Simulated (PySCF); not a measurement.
[Tl(OCH3)2]+ relaxed at several levels

Computed with PySCF 2.14.0, def2-SVP on the ligands, density fitting, scalar-relativistic core potentials, no spin-orbit coupling, vacuum. Each row is relaxed at its own level from the same template. Distances are means of the shortest metal–ligand contacts, charges and spins Mulliken's; removal energies are rigid, with the ligand's formal charge and no counterpoise, so too large; for an anion taken off a cation in vacuum most of it is the attraction of opposite charges, and multiply charged cations can part far more cheaply with an electron moved from ligand to metal.

| level | basis on the metal | point group | M–OCH3 (Å) | charge on M (e) | HOMO–LUMO gap (eV) | removal of one OCH3 (eV) | unstable modes (below −25 cm⁻¹) |
| --- | --- | --- | --- | --- | --- | --- | --- |
| B3LYP | def2-SVP with ECP60 | Cs | 2.038 | 1.03 | 3.63 | 17.52 | 1 (soft) |

Task: What does the calculation give for PBE0, def2-SVP with ECP60?

Result: point group: Cs, nearly C2v, M–OCH3 (Å): 2.010, charge on M (e): 1.10, HOMO–LUMO gap (eV): 4.32, removal of one OCH3 (eV): 17.65, unstable modes (below −25 cm⁻¹): 1 (soft).
```xyz
11

Tl    0.0000   -0.2888   -0.0396
O     1.9890   -0.4320    0.2086
C     2.9316    0.0721   -0.7245
H     2.8554   -0.4029   -1.7146
H     2.9029    1.1691   -0.8114
H     3.9022   -0.2139   -0.2820
O    -1.9890   -0.4320    0.2086
C    -2.9316    0.0721   -0.7245
H    -2.8554   -0.4029   -1.7146
H    -3.9022   -0.2139   -0.2820
H    -2.9029    1.1691   -0.8114
```

Members with unstable modes aren't minima as they stand: saddle points kept by symmetry or, where the modes are soft, flat surfaces and noise. Moved off a saddle point of the template and relaxed again: B3LYP, PBE0. One start shape was tried for each, so a minimum needn't be the lowest isomer.

Run times: 8 timed runs behind this (inputs of 11 atoms) took 0.9 s to 2.7 min of wall time each (median 54 s), on 2 threads of Arm Neoverse V2 or Intel Xeon Platinum 8488C (Sapphire Rapids). The hosts were shared with other jobs.
